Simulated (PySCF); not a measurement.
A GIAO shielding run with PySCF 2.14.0 with density-fitted response routines (density fitting, non-relativistic, gas phase) on `FC(F)(F)[CH]([GeH3])[GeH3]`, C$_{2}$H$_{7}$F$_{3}$Ge$_{2}$:

```
$ OMP_NUM_THREADS=1 python probes_run.py task.json out

{"job": {"kind": "nmr", "xc": "wB97X-D", "basis": "pcSseg-1", "pop": false}, "charge": 0, "multiplicity": 1}
F      1.204598    -0.935433     1.520992
C      1.361722    -0.790980     0.196651
F      1.507385    -2.022434    -0.313877
F      2.529219    -0.157976     0.009079
C      0.210867    -0.050456    -0.423600
Ge    -1.504668    -1.015159    -0.236868
Ge     0.069358     1.812889     0.223831
H      0.419082     0.008584    -1.504247
H     -1.921828    -1.061405     1.240628
H     -2.549068    -0.225294    -1.043460
H     -1.375176    -2.437784    -0.800776
H     -0.275500     1.820938     1.720584
H      1.385387     2.564650    -0.024607
H     -1.068670     2.475175    -0.571168
```

Hardware: 1 thread of an Arm Neoverse N1, shared host.

(1) How large is the calculation?

(2) How long does it take, and how much memory does it need?

(3) And these other runs on the same molecule and hardware: GIAO shielding at PBE0/pcSseg-1; spin–spin coupling at B3LYP/pcJ-1 (pcSseg-1 on Ge)?

Answers

(1) 110 electrons, 202 basis functions and 1199 auxiliary functions.

(2) 83 s of wall time, with 11 SCF cycles and 6 response iterations; peak memory 1.1 GiB. Times on a shared host scatter by some tens of per cent.

(3) PBE0/pcSseg-1: 202 functions, 64 s; B3LYP/pcJ-1 (pcSseg-1 on Ge): 287 functions, 4.1 min.
